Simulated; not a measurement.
Basis sets compared for W(NtBu)2F2 (C₈H₁₈F₂N₂W). The state is a singlet with charge 0. Geometry PBE-D4/def2-SVP. The program on 4 threads of Arm Neoverse V1 on a shared host; times are rough, and most runs start from earlier orbitals.

```xyz
31

W    -1.633   -1.387    0.367
N    -1.070   -0.140    1.477
C    -0.339    0.951    2.083
C    -0.048    2.038    1.030
C     0.977    0.401    2.669
C    -1.222    1.533    3.207
H    -0.989    2.396    0.568
H     0.465    2.904    1.497
H     0.606    1.643    0.228
H     1.549    1.208    3.170
H     0.770   -0.394    3.412
H     1.611   -0.032    1.869
H    -2.176    1.916    2.795
H    -1.458    0.752    3.957
H    -0.700    2.367    3.719
N    -0.680   -1.345   -1.116
C     0.323   -0.964   -2.088
C     1.698   -0.859   -1.399
C    -0.075    0.387   -2.717
C     0.359   -2.062   -3.172
H     1.965   -1.820   -0.916
H     2.487   -0.607   -2.136
H     1.688   -0.072   -0.620
H     0.660    0.689   -3.490
H    -1.073    0.315   -3.193
H    -0.118    1.180   -1.945
H     0.626   -3.041   -2.725
H    -0.634   -2.162   -3.655
H     1.107   -1.815   -3.953
F    -3.411   -0.923   -0.116
F    -1.264   -3.057    1.197
```

In the def2 sets W takes a core potential; there is no spin–orbit coupling.

```
           level  functions  energy (Eh)  HOMO (eV)  LUMO (eV)  wall time
 PBE-D4/def2-SVP        290    -691.0238      -5.80      -1.89      9.5 s
PBE0-D4/def2-SVP        290    -691.0065      -7.09      -1.18       19 s
```

Task: Estimate the rows for PBE-D4/def2-TZVP (with forces), PBE0-D4/def2-TZVP.

Result: 
```json
{"level": "PBE-D4/def2-TZVP (with forces)", "functions": "520", "energy (Eh)": "-691.7457", "HOMO (eV)": "-5.89", "LUMO (eV)": "-2.03", "wall time": "23 s"}
{"level": "PBE0-D4/def2-TZVP", "functions": "520", "energy (Eh)": "-691.7218", "HOMO (eV)": "-7.13", "LUMO (eV)": "-1.26", "wall time": "46 s"}
```
